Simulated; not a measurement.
A geometry optimisation was started from the structure below. Cl2H6Si3 (intended: SMILES [SiH3][Si@H](Cl)[SiH2]Cl), torsions set: Cl3-Si2-Si4-Cl5 = 0 deg, H6-Si1-Si2-Cl3 = 0 deg.

```xyz
11

Si     1.0578    -1.2785     0.9099
Si    -0.8244    -0.3027     0.2131
Cl    -1.8170    -1.5744    -1.1207
Si    -0.3150     1.6072    -0.8227
Cl    -0.9909     1.5241    -2.8022
H      1.1835    -2.5996     0.2769
H      1.0094    -1.4359     2.3709
H      2.2083    -0.4406     0.5410
H     -1.6917    -0.0211     1.3664
H     -0.9633     2.7277    -0.1256
H      1.1433     1.7939    -0.8070
```
Charge 0, spin multiplicity 1.

The numbers are results of PBE0/def2-TZVP, restricted, not measurements.

After 39 energy evaluations the energy has fallen by 35.85 kJ/mol and the intended bonds are there. The end point (C1): minimum. The set torsions now read 62, 63°.

Final geometry:
```xyz
11

Si     1.0498    -1.2414     1.2359
Si    -0.8126    -0.3209     0.1491
Cl    -1.6585    -1.7685    -1.0648
Si    -0.2404     1.5202    -1.1851
Cl    -1.9272     2.3150    -2.0582
H      2.0693    -1.6384     0.2301
H      0.6379    -2.4325     2.0229
H      1.6357    -0.2228     2.1488
H     -1.8411     0.0934     1.1407
H      0.3922     2.5774    -0.3544
H      0.6949     1.1187    -2.2648
```

Another start of this set ends 2.42 kJ/mol lower at this level (same bonds; that end against this one: another conformation, Cl–Si–Si–Si torsions 59° against 178°; C1). On the way the run lingered on a plateau 10.34 kJ/mol above its end. Bonds are judged by distance (1.2 times the sum of covalent radii, 1.32 for bridging hydrogen, 1.5 where pieces are held stiffly; atoms across a flat four-ring of two O, N, S or halogen bridges, and doubly bridged s-block atoms, are not joined).

The first relaxation and Hessian took about 25 core-minutes (a rough figure).
